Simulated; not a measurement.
Species: KCl (charge 0, singlet). SMILES: [Cl-].[K+]
Coordinates optimised at B3LYP-D3(BJ)/def2-TZVP:
```xyz
2

K      0.0000     0.0000    -1.2757
Cl     0.0000     0.0000     1.4258
```
Charge 0, spin multiplicity 1.

Wanted: vertical triplet-singlet gap, E(triplet) - E(singlet), in eV. Set-up: UHF or UKS for open shells; each state is the SCF solution reached for its charge and spin; 6-31G* and kin with 6d, 5d where marked; non-relativistic; no spin-orbit coupling. Ab initio and DFT rows: single points at B3LYP-D3(BJ) geometries. Levels can end on unlike triplets.

| species | coefficient | E at PBE/6-31G*, Eh | E at wB97M-V/def2-TZVPD, Eh |
|---|---|---|---|
| charge 0, triplet | +1 | -1059.57058 | -1059.98972 |
| charge 0, singlet | -1 | -1059.74196 | -1060.16868 |

 1 Eh = 27.2114 eV.

Question: Compute it at each level from the table.

Answer: 
- PBE/6-31G*: the sum of coefficient times E is 0.17138 Eh, or 4.663 eV. Result: 4.66 eV.
- wB97M-V/def2-TZVPD: the sum of coefficient times E is 0.17896 Eh, or 4.870 eV. Result: 4.87 eV.
